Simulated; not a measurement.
Values are calculated unless marked as measured or tabulated.
All-electron atom: Sg II in [Hg] 5f14 6p4 6d3 7s2 7d2 (not the ground configuration). Code: a radial shooting solver on a logarithmic mesh with Libxc functionals. Model: scalar-relativistic Kohn-Sham, PBE, spin-unpolarised, spherical densities, point nucleus.

Local quantities along the radius. ELF = 1/(1 + alpha^2) is the electron localisation function; alpha = (tau - tau_W)/tau_unif compares the Pauli kinetic energy density with that of the uniform gas; s = |grad rho|/(2 (3 pi^2)^(1/3) rho^(4/3)) is the reduced gradient; -r V(r) is the screened charge that the Kohn-Sham potential presents (atomic units). tau is taken from the large components.

r (bohr)	ELF	alpha	s	-r V(r)
0.000919	1.000	0.01699	1.014	105.3
0.001087	1.000	0.01929	0.9401	105.1
0.001286	1.000	0.02218	0.8786	105.0
0.001521	0.999	0.02585	0.8279	104.8
0.001799	0.999	0.03064	0.7874	104.5
0.002129	0.999	0.03701	0.7563	104.3
0.002498	0.998	0.04523	0.7350	104.0
0.002955	0.997	0.05722	0.7213	103.6
0.003496	0.994	0.07450	0.7160	103.1
0.004135	0.990	0.1002	0.7191	102.6
0.004891	0.981	0.1396	0.7299	102.0
0.005786	0.961	0.2018	0.7471	101.4
0.00679	0.919	0.2960	0.7661	100.6
0.008032	0.829	0.4538	0.7812	99.76
0.009502	0.674	0.6961	0.7766	98.74
0.01124	0.491	1.018	0.7302	97.58
0.0133	0.364	1.321	0.6249	96.25
0.01573	0.335	1.409	0.4780	94.75
0.01861	0.403	1.217	0.3489	93.07
0.02183	0.536	0.9300	0.2885	91.28
0.02583	0.674	0.6953	0.2927	89.17
0.03055	0.746	0.5830	0.3421	86.80
0.03614	0.737	0.5977	0.4110	84.16
0.04275	0.630	0.7659	0.4694	81.24
0.05058	0.451	1.102	0.4641	78.03
0.05935	0.350	1.362	0.3586	74.70
0.07021	0.410	1.200	0.2251	70.96
0.08305	0.582	0.8467	0.2001	66.98
0.09825	0.692	0.6668	0.2741	62.73
0.1162	0.653	0.7294	0.3798	58.24
0.1375	0.458	1.087	0.4255	53.57
0.1613	0.331	1.423	0.3079	48.99
0.1908	0.447	1.111	0.1654	44.21
0.2258	0.652	0.7304	0.2032	39.44
0.2671	0.704	0.6485	0.3423	34.78
0.3159	0.569	0.8710	0.4955	30.34
0.3737	0.327	1.434	0.5008	26.13
0.4386	0.329	1.428	0.2871	22.41
0.5188	0.557	0.8909	0.2157	18.81
0.6137	0.647	0.7386	0.3081	15.45
0.726	0.589	0.8353	0.4178	12.49
0.8588	0.495	1.009	0.4969	10.03
1.016	0.442	1.124	0.5524	8.081
1.202	0.418	1.180	0.6225	6.563
1.41	0.374	1.294	0.7098	5.433
1.668	0.311	1.487	0.7903	4.510
1.973	0.288	1.571	0.8583	3.815
2.334	0.300	1.526	0.9904	3.283
2.761	0.229	1.833	1.215	2.838
3.267	0.081	3.376	1.317	2.462
3.833	0.039	4.995	0.9869	2.177
4.535	0.056	4.118	0.6878	2.072
5.364	0.086	3.265	0.8682	1.974
6.345	0.080	3.381	1.388	1.837
7.506	0.046	4.534	2.259	1.625
8.879	0.017	7.630	3.783	1.499
10.42	0.004	15.61	6.768	1.405
12.33	0.001	43.49	14.10	1.266
14.58	0.000	166.8	33.78	1.140

On this mesh the ELF has minima near r = 0.016, 0.059, 0.16, 0.37 bohr, which separate the shells, and maxima near 0.031 (0.75), 0.098 (0.69), 0.27 (0.70), 0.61 (0.65), 2.3 (0.30).

The run behind this took 0.3 s of wall time on one thread of Arm Neoverse N1. The host was shared with other jobs.
